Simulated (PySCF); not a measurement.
Electric field gradients of Rh(C5H4OH)(CO)2, C₇H₅O₃Rh

Bonds: Rh1-C2, Rh1-C4, Rh1-C5, Rh1-C6, Rh1-C7, Rh1-C13, Rh1-C15, C2-O3, C2-C4, C2-C7, C4-C5, C5-C6, C6-C7, C13-O14, C15-O16. O3 carries H8; C4 carries H9; C5 carries H10; C6 carries H11; C7 carries H12.

[PySCF 2.14 with density-fitted X2C routines: field gradients with picture change; PBE0/pcSseg-1 (x2c-TZVPall-2c with s functions decontracted on Rh), two-component X2C with spin–orbit coupling (screened-nuclear two-electron part), gas phase, Gaussian nuclear model, structure from PBE0-D3(BJ)/def2-SVP]

Quadrupole moments (barn): 17O -0.02558.

(1) Give Vzz, the asymmetry η and eQq/h.

(2) What do the heavy atoms' gradients become without picture change?

Results:

(1) 
| nucleus | atoms | Vzz (au) | η | eQq/h (MHz) |
| --- | --- | --- | --- | --- |
| 17O | O3 | 1.765 | 0.89 | -10.61 |
| 17O | O14/O16 | 0.266 | 0.08 | -1.60 |

(2) 
```
atoms  with picture change  without
  Rh1               -1.751   -1.540
```

Vzz in au. Without picture change the untransformed operator acts on decoupled orbitals, whose amplitude near the nucleus is too large, though p and d parts of opposite sign can make the total fall.

Cost: the PySCF run behind this (16 atoms in its input) needed 5.2 min on one thread of AMD EPYC 9R14, with a peak memory of 2.1 GiB. The host was shared with other jobs, which can slow a run.
